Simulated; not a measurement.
By single points with CAM-B3LYP-D3(BJ)/def2-SVP this is an excited spin state. This state lies 0.81 eV above the broken-symmetry singlet at the restricted geometry.

Z-matrix (Å, degrees):
```
C
C 1 1.4321
C 2 1.4335 1 120.09
C 3 1.4249 2 120.09 1 180.00
C 1 1.4335 2 120.09 3 0.01
C 5 1.4249 1 120.09 2 179.99
C 3 1.4335 4 120.09 2 -180.00
C 7 1.4321 3 120.09 4 179.99
C 8 1.4347 7 120.08 3 -179.99
C 9 1.4179 8 119.15 7 179.99
H 10 1.1014 9 118.97 8 -179.99
C 10 1.4112 11 119.13 9 180.00
C 12 1.4335 10 122.24 11 0.00
C 13 1.3998 12 120.82 10 -179.99
C 14 1.3998 13 120.88 12 0.00
H 13 1.1005 14 120.46 15 -180.00
H 15 1.1005 14 120.46 13 180.00
H 14 1.1006 15 119.56 17 -0.01
C 15 1.4335 17 118.72 14 180.00
C 19 1.4112 15 122.24 17 0.01
H 20 1.1014 19 119.13 15 0.00
C 20 1.4179 21 118.97 19 -179.99
C 22 1.4341 20 122.23 21 0.01
C 23 1.3796 22 121.31 20 179.99
H 23 1.1010 24 120.25 22 180.00
H 24 1.1010 23 120.25 25 0.00
C 9 1.4341 10 122.23 11 0.01
C 27 1.3796 9 121.31 10 180.00
H 28 1.1010 27 120.25 9 -180.00
H 27 1.1010 28 120.25 29 0.00
C 28 1.4341 29 118.44 27 180.00
C 31 1.4179 28 122.24 29 -0.01
H 32 1.1014 31 118.97 28 0.00
C 32 1.4112 33 119.13 31 179.99
C 34 1.4335 32 122.24 33 0.00
C 35 1.3998 34 120.82 32 -179.99
C 36 1.3998 35 120.88 34 0.00
H 37 1.1005 36 120.46 35 -180.00
H 35 1.1005 36 120.46 37 180.00
H 36 1.1006 35 119.56 39 -0.01
C 37 1.4335 38 118.72 36 -180.00
C 41 1.4112 37 122.24 38 0.00
H 42 1.1014 41 119.13 37 0.00
C 42 1.4179 43 118.97 41 -180.00
```
Charge 0, spin multiplicity 3.

Q: Predict the total energy, dipole moment and highest occupied spin orbital from CAM-B3LYP-D3(BJ)/def2-SVP // PBE-D3(BJ)/def2-SVP.

A: 
| Property | Value |
|---|---|
| total energy | -1150.2971 Ha |
| dipole moment | 0.00 D |
| highest occupied spin orbital | -4.97 eV |
